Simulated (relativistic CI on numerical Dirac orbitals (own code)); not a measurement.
Energy levels of Ts LXXI

These numbers are calculated, not measured: Dirac-Coulomb-Breit CI, orbitals from a KLI potential per configuration, model QED, unscaled Slater integrals (own radial code, finite nucleus).

Configurations in the expansion (outside the closed core [Ar] 3d10): 4s²4p⁶4d¹⁰4f, 4s²4p⁶4d⁹4f², 4s²4p⁶4d¹⁰5s, 4s²4p⁵4d¹⁰4f², 4s²4p⁶4d¹⁰5p, 4s²4p⁶4d⁹4f5s, 4s4p⁶4d¹⁰4f², 4s²4p⁶4d¹⁰5d, 4s²4p⁶4d⁹4f5p, 4s²4p⁶4d¹⁰5f, 4s²4p⁶4d¹⁰5g, 4s²4p⁵4d¹⁰4f5s, 4s²4p⁶4d¹⁰6s, 4s²4p⁶4d⁹4f5f, 4s²4p⁶4d¹⁰6p, 4s²4p⁶4d¹⁰6d, 4s²4p⁶4d¹⁰6f, 4s4p⁶4d¹⁰5s², 4s²4p⁵4d¹⁰4f5d, 4s²4p⁶4d¹⁰7s. Double excitations out of closed p, d and f shells are left out; levels of such configurations are missing from the list, as are those of other unlisted configurations, and high levels can miss mixing partners.

The lowest level is 4s²4p⁶4d¹⁰4f ²F°5/2, with 100 % of that term; Hund's rules for 4s²4p⁶4d¹⁰4f give ²F° with J = 5/2, in agreement.

| No. | Configuration | Term | J | E (eV) | % | Next component (%) | Lifetime (s) | jj configuration (%) |
| --- | --- | --- | --- | --- | --- | --- | --- | --- |
| 1 | 4s²4p⁶4d¹⁰4f | ²F° | 5/2 | 0.000 | 100 |  |  | 4f5/2 (100) |
| 2 | 4s²4p⁶4d¹⁰4f | ²F° | 7/2 | 59.015 | 100 |  | 8.13e-07 | 4f7/2 (100) |
| 3 | 4s²4p⁶4d⁹4f² | ⁴G | 5/2 | 409.590 | 33 | 32 ⁴F | 4.11e-10 | 4d5/2^5 4f5/2^2 (99) |
| 4 | 4s²4p⁶4d⁹4f² | ⁴F | 3/2 | 410.642 | 82 | 14 ²D | 5.50e-11 | 4d5/2^5 4f5/2^2 (97) |
| 5 | 4s²4p⁶4d⁹4f² | ⁴G | 7/2 | 414.761 | 32 | 24 ²F | 6.45e-11 | 4d5/2^5 4f5/2^2 (98) |
| 6 | 4s²4p⁶4d⁹4f² | ²K | 13/2 | 416.273 | 44 | 29 ⁴K | 1.88e+01 | 4d5/2^5 4f5/2^2 (100) |
| 7 | 4s²4p⁶4d⁹4f² | ⁴H | 9/2 | 419.519 | 30 | 24 ²G | 1.81e-08 | 4d5/2^5 4f5/2^2 (100) |
| 8 | 4s²4p⁶4d⁹4f² | ²I | 11/2 | 421.808 | 30 | 30 ⁴I | 1.44e-03 | 4d5/2^5 4f5/2^2 (100) |
| 9 | 4s²4p⁶4d⁹4f² | ²D | 5/2 | 422.188 | 26 | 23 ⁴F | 1.34e-10 | 4d5/2^5 4f5/2^2 (98) |
| 10 | 4s²4p⁶4d⁹4f² | ⁴G | 7/2 | 427.280 | 28 | 26 ²F | 1.02e-08 | 4d5/2^5 4f5/2^2 (99) |
| 11 | 4s²4p⁶4d⁹4f² | ⁴D | 3/2 | 427.672 | 31 | 21 ²P | 5.75e-09 | 4d5/2^5 4f5/2^2 (98) |
| 12 | 4s²4p⁶4d⁹4f² | ⁴P | 1/2 | 431.340 | 50 | 19 ⁴D | 1.19e-04 | 4d5/2^5 4f5/2^2 (97) |
| 13 | 4s²4p⁶4d⁹4f² | ²H | 9/2 | 431.712 | 30 | 28 ²G | 1.86e-08 | 4d5/2^5 4f5/2^2 (99) |
| 14 | 4s²4p⁶4d⁹4f² | ²D | 5/2 | 448.699 | 35 | 18 ⁴D | 2.98e-09 | 4d5/2^5 4f5/2^2 (97) |
| 15 | 4s²4p⁶4d⁹4f² | ⁴F | 7/2 | 466.533 | 40 | 24 ⁴D | 1.09e-07 | 4d5/2^5 4f5/2 4f7/2 (100) |
| 16 | 4s²4p⁶4d⁹4f² | ⁴K | 15/2 | 470.531 | 69 | 26 ²K | 5.73e-07 | 4d5/2^5 4f5/2 4f7/2 (100) |
| 17 | 4s²4p⁶4d⁹4f² | ⁴G | 9/2 | 471.541 | 41 | 38 ⁴F | 4.21e-11 | 4d5/2^5 4f5/2 4f7/2 (98) |
| 18 | 4s²4p⁶4d⁹4f² | ⁴F | 5/2 | 472.266 | 48 | 36 ²F | 3.37e-11 | 4d5/2^5 4f5/2 4f7/2 (98) |
| 19 | 4s²4p⁶4d⁹4f² | ⁴H | 11/2 | 474.197 | 51 | 28 ⁴G | 7.92e-07 | 4d5/2^5 4f5/2 4f7/2 (100) |
| 20 | 4s²4p⁶4d⁹4f² | ²G | 7/2 | 475.408 | 39 | 31 ⁴D | 5.75e-11 | 4d5/2^5 4f5/2 4f7/2 (99) |
| 21 | 4s²4p⁶4d⁹4f² | ⁴H | 13/2 | 475.856 | 35 | 35 ²I | 1.26e-06 | 4d5/2^5 4f5/2 4f7/2 (100) |
| 22 | 4s²4p⁶4d⁹4f² | ²H | 9/2 | 478.576 | 46 | 31 ²G | 1.13e-09 | 4d5/2^5 4f5/2 4f7/2 (99) |
| 23 | 4s²4p⁶4d⁹4f² | ²L | 17/2 | 478.979 | 78 | 22 ⁴K | 5.61e-04 | 4d5/2^5 4f5/2 4f7/2 (99) |
| 24 | 4s²4p⁶4d⁹4f² | ⁴D | 5/2 | 479.578 | 32 | 31 ²F | 1.37e-10 | 4d5/2^5 4f5/2 4f7/2 (99) |
| 25 | 4s²4p⁶4d⁹4f² | ⁴I | 13/2 | 479.629 | 41 | 27 ²K | 5.60e-07 | 4d5/2^5 4f5/2 4f7/2 (100) |
| 26 | 4s²4p⁶4d⁹4f² | ²H | 11/2 | 480.597 | 36 | 27 ²I | 8.98e-07 | 4d5/2^5 4f5/2 4f7/2 (100) |
| 27 | 4s²4p⁶4d⁹4f² | ²D | 3/2 | 480.877 | 53 | 19 ²P | 1.37e-10 | 4d5/2^5 4f5/2 4f7/2 (99) |
| 28 | 4s²4p⁶4d⁹4f² | ⁴G | 9/2 | 481.008 | 53 | 21 ²H | 1.57e-09 | 4d5/2^5 4f5/2 4f7/2 (99) |
| 29 | 4s²4p⁶4d⁹4f² | ⁴F | 7/2 | 481.110 | 26 | 25 ²G | 1.32e-10 | 4d5/2^5 4f5/2 4f7/2 (99) |
| 30 | 4s²4p⁶4d⁹4f² | ²P | 1/2 | 483.115 | 45 | 44 ⁴D | 3.99e-07 | 4d5/2^5 4f5/2 4f7/2 (99) |
| 31 | 4s²4p⁶4d⁹4f² | ⁴P | 3/2 | 487.236 | 45 | 32 ²D | 5.14e-11 | 4d5/2^5 4f5/2 4f7/2 (99) |
| 32 | 4s²4p⁶4d⁹4f² | ⁴H | 11/2 | 487.383 | 58 | 20 ²H | 5.80e-07 | 4d5/2^5 4f5/2 4f7/2 (100) |
| 33 | 4s²4p⁶4d⁹4f² | ⁴D | 7/2 | 490.070 | 34 | 31 ²G | 1.55e-10 | 4d5/2^5 4f5/2 4f7/2 (100) |
| 34 | 4s²4p⁶4d⁹4f² | ²H | 9/2 | 490.636 | 47 | 33 ²G | 1.27e-09 | 4d5/2^5 4f5/2 4f7/2 (99) |
| 35 | 4s²4p⁶4d⁹4f² | ²D | 5/2 | 494.395 | 35 | 19 ⁴F | 6.05e-11 | 4d5/2^5 4f5/2 4f7/2 (97) |
| 36 | 4s²4p⁶4d⁹4f² | ²K | 15/2 | 495.318 | 66 | 21 ⁴I | 3.42e-05 | 4d5/2^5 4f5/2 4f7/2 (97) |
| 37 | 4s²4p⁶4d⁹4f² | ⁴F | 9/2 | 495.750 | 41 | 28 ²G | 4.01e-09 | 4d5/2^5 4f5/2 4f7/2 (99) |
| 38 | 4s²4p⁶4d⁹4f² | ²I | 13/2 | 497.540 | 58 | 22 ²K | 9.74e-06 | 4d5/2^5 4f5/2 4f7/2 (97) |
| 39 | 4s²4p⁶4d⁹4f² | ²H | 11/2 | 498.368 | 51 | 38 ²I | 4.94e-06 | 4d5/2^5 4f5/2 4f7/2 (98) |
| 40 | 4s²4p⁶4d⁹4f² | ⁴F | 7/2 | 499.763 | 55 | 31 ²F | 4.16e-10 | 4d5/2^5 4f5/2 4f7/2 (99) |
| 41 | 4s²4p⁶4d⁹4f² | ²P | 1/2 | 499.874 | 45 | 35 ⁴P | 6.34e-07 | 4d5/2^5 4f5/2 4f7/2 (96) |
| 42 | 4s²4p⁶4d⁹4f² | ²P | 3/2 | 501.351 | 34 | 24 ⁴P | 1.28e-09 | 4d5/2^5 4f5/2 4f7/2 (99) |
| 43 | 4s²4p⁶4d⁹4f² | ⁴P | 5/2 | 502.644 | 44 | 36 ²F | 3.92e-10 | 4d5/2^5 4f5/2 4f7/2 (99) |
| 44 | 4s²4p⁶4d⁹4f² | ⁴G | 5/2 | 509.059 | 35 | 29 ²F | 4.15e-13 | 4d5/2^5 4f5/2 4f7/2 (87) |
| 45 | 4s²4p⁶4d⁹4f² | ²D | 3/2 | 519.038 | 42 | 27 ⁴F | 3.13e-13 | 4d5/2^5 4f5/2 4f7/2 (85) |
| 46 | 4s²4p⁶4d⁹4f² | ²G | 7/2 | 519.665 | 59 | 24 ⁴H | 2.53e-13 | 4d5/2^5 4f5/2 4f7/2 (88) |
| 47 | 4s²4p⁶4d⁹4f² | ⁴K | 17/2 | 528.986 | 78 | 22 ²L | 4.60e-07 | 4d5/2^5 4f7/2^2 (99) |
| 48 | 4s²4p⁶4d⁹4f² | ²F | 7/2 | 533.334 | 55 | 16 ²G | 1.27e-10 | 4d5/2^5 4f7/2^2 (99) |
| 49 | 4s²4p⁶4d⁹4f² | ⁴H | 13/2 | 535.082 | 56 | 40 ²I | 4.24e-07 | 4d5/2^5 4f7/2^2 (99) |
| 50 | 4s²4p⁶4d⁹4f² | ²H | 11/2 | 536.619 | 49 | 40 ⁴G | 3.39e-07 | 4d5/2^5 4f7/2^2 (99) |
| 51 | 4s²4p⁶4d⁹4f² | ⁴I | 15/2 | 539.622 | 59 | 36 ²K | 4.23e-07 | 4d5/2^5 4f7/2^2 (98) |
| 52 | 4s²4p⁶4d⁹4f² | ²G | 9/2 | 539.959 | 52 | 31 ⁴F | 5.89e-12 | 4d5/2^5 4f7/2^2 (99) |
| 53 | 4s²4p⁶4d⁹4f² | ²H | 11/2 | 541.432 | 45 | 38 ⁴G | 3.63e-07 | 4d5/2^5 4f7/2^2 (98) |
| 54 | 4s²4p⁶4d⁹4f² | ²P | 3/2 | 542.557 | 43 | 36 ²D | 8.66e-11 | 4d5/2^5 4f7/2^2 (99) |
| 55 | 4s²4p⁶4d⁹4f² | ²D | 5/2 | 543.530 | 48 | 26 ²F | 8.29e-11 | 4d5/2^5 4f7/2^2 (99) |
| 56 | 4s²4p⁶4d⁹4f² | ⁴H | 13/2 | 551.370 | 50 | 40 ²I | 3.55e-07 | 4d5/2^5 4f7/2^2 (98) |
| 57 | 4s²4p⁶4d⁹4f² | ²F | 7/2 | 554.110 | 51 | 23 ⁴D | 1.94e-10 | 4d5/2^5 4f7/2^2 (99) |
| 58 | 4s²4p⁶4d⁹4f² | ²G | 9/2 | 555.004 | 46 | 39 ⁴F | 8.50e-12 | 4d5/2^5 4f7/2^2 (99) |
| 59 | 4s²4p⁶4d⁹4f² | ²P | 1/2 | 559.213 | 54 | 27 ²S | 3.49e-07 | 4d5/2^5 4f7/2^2 (99) |
| 60 | 4s²4p⁶4d⁹4f² | ²P | 3/2 | 561.036 | 43 | 34 ²D | 1.96e-09 | 4d5/2^5 4f7/2^2 (99) |
| 61 | 4s²4p⁶4d⁹4f² | ²G | 9/2 | 563.803 | 33 | 29 ⁴F | 5.91e-13 | 4d5/2^5 4f7/2^2 (91) |
| 62 | 4s²4p⁶4d⁹4f² | ²D | 5/2 | 572.662 | 52 | 20 ²F | 2.50e-12 | 4d5/2^5 4f7/2^2 (97) |
| 63 | 4s²4p⁶4d⁹4f² | ²F | 7/2 | 572.668 | 27 | 21 ⁴F | 3.28e-13 | 4d5/2^5 4f7/2^2 (84) |
| 64 | 4s²4p⁶4d⁹4f² | ²D | 5/2 | 576.709 | 44 | 19 ⁴D | 3.91e-13 | 4d5/2^5 4f7/2^2 (88) |
| 65 | 4s²4p⁶4d⁹4f² | ⁴K | 11/2 | 597.763 | 64 | 31 ²I | 2.02e-08 | 4d3/2^3 4d5/2^6 4f5/2^2 (99) |
| 66 | 4s²4p⁶4d⁹4f² | ²F | 5/2 | 604.973 | 48 | 31 ⁴G | 7.52e-11 | 4d3/2^3 4d5/2^6 4f5/2^2 (99) |
| 67 | 4s²4p⁶4d⁹4f² | ⁴I | 9/2 | 607.147 | 48 | 41 ²H | 1.20e-10 | 4d3/2^3 4d5/2^6 4f5/2^2 (100) |
| 68 | 4s²4p⁶4d⁹4f² | ⁴H | 7/2 | 611.935 | 47 | 44 ²G | 9.20e-13 | 4d3/2^3 4d5/2^6 4f5/2^2 (97) |
| 69 | 4s²4p⁶4d⁹4f² | ²P | 1/2 | 615.785 | 56 | 23 ⁴D | 1.94e-08 | 4d3/2^3 4d5/2^6 4f5/2^2 (98) |
| 70 | 4s²4p⁶4d⁹4f² | ²D | 3/2 | 635.704 | 46 | 34 ⁴F | 2.59e-11 | 4d3/2^3 4d5/2^6 4f5/2^2 (97) |

Energies count from the lowest computed level; ° marks odd parity; lifetimes are radiative, by E1, M1, E2, M2, E3 decay to levels of this space only. Filled j subshells are mostly left out of the jj labels.

The mean weight of the leading LS term, summed over parents, in these 70 levels is 47 %, and that of the leading jj configuration (from the same eigenvectors) 98 %, so jj coupling describes them better and the LS labels are nominal.

At this charge energies of transitions that change n are usually good to better than 1 %, and those within a shell (Δn = 0) to a few per cent.

LS names give the leading component of a level, which can be under half, so a name can repeat, a term be missing and a line seem to break the LS rules.

The run behind this took 1.6 s (wall time) on one thread of Arm Neoverse V2. The host was shared with other jobs.
